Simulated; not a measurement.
Energy difference R1 + R2 → P1, each structure at its B3LYP-D3(BJ)/def2-TZVP stationary point, reached from a drawn start (curvature not checked).
P1, CH4O2 (SMILES C=O.O) (charge 0, multiplicity 1):
```xyz
7

C     -0.0635     0.0419     1.2683
O      1.1368     0.1017     1.2804
H     -0.6033    -0.9204     1.3421
H     -0.6969     0.9434     1.1891
O     -0.2302     0.1351    -1.5474
H     -0.2402    -0.5516    -2.2222
H      0.6974     0.2498    -1.3102
```
R1: CH2O (SMILES C=O), charge 0, multiplicity 1.
R2, H2O (SMILES O) (charge 0, multiplicity 1):
```xyz
3

O      0.0000     0.0000     0.3896
H      0.0000     0.7650    -0.1949
H      0.0000    -0.7650    -0.1949
```

P less R. No zero-point or thermal terms. One arrangement of each flexible species, with no search for the lowest. No counterpoise correction.

Correlated levels freeze the cores.

Codes used: unnamed code (Gaussian orbitals). Each number belongs to the level named beside it.

Total energies in hartree:

```json
[
 {"structure": "P1", "PBE/def2-TZVPPD": "-190.808327", "r2SCAN/def2-TZVPPD": "-190.917775", "CCSD(T)/aug-cc-pVQZ": "-190.740744"},
 {"structure": "R1", "PBE/def2-TZVPPD": "-114.420861", "r2SCAN/def2-TZVPPD": "-114.487080", "CCSD(T)/aug-cc-pVQZ": "-114.372248"},
 {"structure": "R2", "PBE/def2-TZVPPD": "-76.383563", "r2SCAN/def2-TZVPPD": "-76.425530", "CCSD(T)/aug-cc-pVQZ": "-76.363535"}
]
```

**Question.** Work out the reaction energy at each level in kJ/mol (1 hartree = 2625.49964 kJ/mol), and say how far PBE/def2-TZVPPD lies from CCSD(T)/aug-cc-pVQZ.

**Answer.** 
- PBE/def2-TZVPPD: (-190.808327) − (-114.420861) − (-76.383563) = -0.003903 hartree = -10.2 kJ/mol
- r2SCAN/def2-TZVPPD: (-190.917775) − (-114.487080) − (-76.425530) = -0.005165 hartree = -13.6 kJ/mol
- CCSD(T)/aug-cc-pVQZ: (-190.740744) − (-114.372248) − (-76.363535) = -0.004961 hartree = -13.0 kJ/mol
PBE/def2-TZVPPD less CCSD(T)/aug-cc-pVQZ: 2.8 kJ/mol. CCSD(T)/aug-cc-pVQZ is the level counted from, the highest shown, and no exact or measured value.

The program is a code for electronic structure.
